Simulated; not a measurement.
From F to I: the atomisation energy (no zero-point term)

One atom is swapped for its congeners: C3H7F (2-fluoropropane) `CC(C)F`; C3H7Cl (2-chloropropane) `CC(C)Cl`; C3H7Br `CC(C)Br`; C3H7I (2-iodopropane) `CC(C)I`. All are singlets with charge 0.

Shapes, held fixed at every level: PBE0-D4/def2-TZVP. Programs: an electronic-structure code. Values in eV.

```csv
level,C3H7F,C3H7Cl,C3H7Br,C3H7I
PBE-D4/def2-TZVPP,45.02,43.64,43.13,42.59
B3LYP-D4/def2-TZVPP,44.23,42.86,42.37,41.84
wB97M-V/def2-TZVPP,44.31,43.02,42.43,41.84
B2PLYP/def2-TZVPP,43.83,42.46,41.97,41.43
CCSD/def2-TZVPP,42.77,41.46,41.02,40.47
CCSD(T)/def2-TZVPP,43.28,41.97,41.54,41.02
```

At CCSD(T)/def2-TZVPP the atomisation energy falls at every step, from 43.28 to 41.02 eV. Every level shows the same order. For atoms past krypton def2 sets carry core potentials with scalar relativity. Relativity is left out for Br unless named. Correlated rows may include outer-core shells of Br, I, which these sets cover unevenly. Spin-orbit coupling, which grows down the group, is left out (summed over each molecule's free atoms 0.03, 0.05, 0.16, 0.33 eV).

Time and hardware: 20 timed runs behind this (inputs of 11 atoms) took 2 s to 6.8 min of wall time each (median 6.3 s), on 2 to 4 threads of Arm Neoverse V1 or Arm Neoverse V2 (where recorded). Some hosts were shared, and the program was a development build.
